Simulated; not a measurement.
All-electron atom: the nobelium ion No24+ in [Xe] 4f14 5d10.

Method: Dirac Kohn-Sham, PBE, spin-unpolarised, spherical densities, finite nucleus; Fermi nuclear charge, rms radius 5.9 fm (estimated from 0.836 A^(1/3) + 0.57 fm); computed with a radial shooting solver on a logarithmic mesh with Libxc functionals.

Energy parts (eV):
part                       energy
total                  -994764.49
kinetic                1300802.65
electron-nucleus      -2596957.21
Hartree                 316586.73
exchange-correlation    -15196.65

Orbitals (lengths in bohr, moments of r in powers of bohr):
| orbital | occ. | eigenvalue (eV) | <r> |
|---|---|---|---|
| 1s1/2 | 2 | -150070.6 | 0.01162 |
| 2s1/2 | 2 | -29678.99 | 0.04785 |
| 2p1/2 | 2 | -28792.50 | 0.03805 |
| 2p3/2 | 4 | -22307.04 | 0.04974 |
| 3s1/2 | 2 | -8174.102 | 0.1253 |
| 3p1/2 | 2 | -7756.755 | 0.1168 |
| 3p3/2 | 4 | -6221.670 | 0.1377 |
| 3d3/2 | 4 | -5566.258 | 0.1180 |
| 3d5/2 | 6 | -5276.133 | 0.1239 |
| 4s1/2 | 2 | -2629.359 | 0.2694 |
| 4p1/2 | 2 | -2433.012 | 0.2658 |
| 4p3/2 | 4 | -2009.593 | 0.3048 |
| 4d3/2 | 4 | -1700.560 | 0.2976 |
| 4d5/2 | 6 | -1625.971 | 0.3085 |
| 4f5/2 | 6 | -1220.331 | 0.2892 |
| 4f7/2 | 8 | -1199.160 | 0.2943 |
| 5s1/2 | 2 | -1038.337 | 0.5334 |
| 5p1/2 | 2 | -954.0137 | 0.5445 |
| 5p3/2 | 4 | -832.7789 | 0.6124 |
| 5d3/2 | 4 | -705.0190 | 0.6433 |
| 5d5/2 | 6 | -685.0072 | 0.6618 |

The highest occupied level is 5d5/2 at -685.01 eV. The density falls to 0.001 e/bohr^3 at r = 1.59 bohr.

Timing: the run behind this took 0.16 s of wall time on one thread (processor not recorded).
